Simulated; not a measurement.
Results of a calculation; reference values are marked as such.
These are the eigenvalues of the occupied orbitals of an atom or ion with whole-number occupations (eV). Code: a radial shooting solver on a logarithmic mesh with Libxc functionals. Model: scalar-relativistic Kohn-Sham, PBE, spin-polarised, spherical densities, finite nucleus; Fermi nuclear charge, rms radius of each element as measured or else 0.836 A^(1/3) + 0.57 fm.

| orbital | eigenvalue |
|---|---|
| 1s up | -101337.2 |
| 1s down | -101337.1 |
| 2s up | -18563.68 |
| 2s down | -18563.65 |
| 2p up | -15704.31 |
| 2p down | -15704.27 |
| 3s up | -4600.583 |
| 3s down | -4600.546 |
| 3p up | -3794.245 |
| 3p down | -3794.204 |
| 3d up | -3032.103 |
| 3d down | -3032.064 |
| 4s up | -1134.330 |
| 4s down | -1134.268 |
| 4p up | -870.2636 |
| 4p down | -870.1988 |
| 4d up | -583.5560 |
| 4d down | -583.4836 |
| 4f up | -272.3433 |
| 4f down | -272.2641 |
| 5s up | -249.5433 |
| 5s down | -249.3725 |
| 5p up | -171.5141 |
| 5p down | -171.3467 |
| 5d up | -85.4791 |
| 5d down | -85.1606 |
| 6s up | -55.2473 |
| 6s down | -53.7863 |
| 6p up | -37.5542 |
| 6p down | -35.9006 |

Which element is it, and in what charge state? The configuration may be excited. Open shells, if any, are filled with parallel spins first.

Answer. Z = 87, francium, charge +3: Fr3+ in [Hg] 6p4. The list shows which subshells hold electrons but not how many an open one holds; the 1s level, -3724.1 hartree, gives Z - s = 86.3 by -(Z - s)^2/2, which with screening and relativity narrows Z to a few neighbours, and the depths of the outer levels then fix element, charge and occupations together.

Run time: the run behind this needed 0.32 s (wall time) on one thread (processor not recorded).
